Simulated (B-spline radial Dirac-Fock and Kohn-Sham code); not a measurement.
# How the levels of radium move as electrons are removed

The computed values come from a radial finite-basis atomic code: Dirac-Fock energy differences between relaxed states, corrected for Breit and QED terms. Each ion is free and in its tabulated ground configuration. Correlation energy is missing from these numbers.

Reference: Ra⁴⁹⁺, [Kr] 4d3, with L1 21764.9 eV, M1 7265.4 eV, M2 6934.3 eV, M5 5546.8 eV, N1 3338.4 eV. Shifts from it, in eV (a dash: the subshell is empty, belongs to an open shell averaged over j, or its hole state is left out as unreliable):

| ion | configuration | L1 | M1 | M2 | M5 | N1 |
| --- | --- | --- | --- | --- | --- | --- |
| Ra⁵⁰⁺ | [Kr] 4d2 | ? | ? | ? | ? | ? |
| Ra⁵¹⁺ | [Kr] 4d1 | +198.2 | +177.4 | +179.2 | +178.8 | +141.2 |
| Ra⁵²⁺ | [Ar] 3d10 4s2 4p6 | +299.0 | +267.4 | +270.1 | +269.5 | +212.6 |
| Ra⁵³⁺ | [Ar] 3d10 4s2 4p5 | +400.3 | +356.8 | +359.8 | +360.1 | +279.6 |
| Ra⁵⁴⁺ | [Ar] 3d10 4s2 4p4 | +502.6 | +446.8 | +450.3 | +451.5 | +347.0 |
| Ra⁵⁵⁺ | [Ar] 3d10 4s2 4p3 | +605.8 | +537.5 | – | +543.5 | +414.9 |
| Ra⁵⁶⁺ | [Ar] 3d10 4s2 4p2 | +709.9 | +628.8 | +633.0 | +636.3 | +483.2 |
| Ra⁵⁷⁺ | [Ar] 3d10 4s2 4p1 | +814.9 | +720.8 | +725.4 | +729.7 | +551.9 |
| Ra⁵⁸⁺ | [Ar] 3d10 4s2 | +920.8 | +813.5 | +818.5 | +823.9 | +621.0 |
| Ra⁵⁹⁺ | [Ar] 3d10 4s1 | +1025.1 | – | +914.5 | +920.5 | +700.4 |

Question: Give the missing shifts for Ra⁵⁰⁺.

Answer: L1 +98.5, M1 +88.3, M2 +89.1, M5 +88.9, N1 +70.3 (eV).
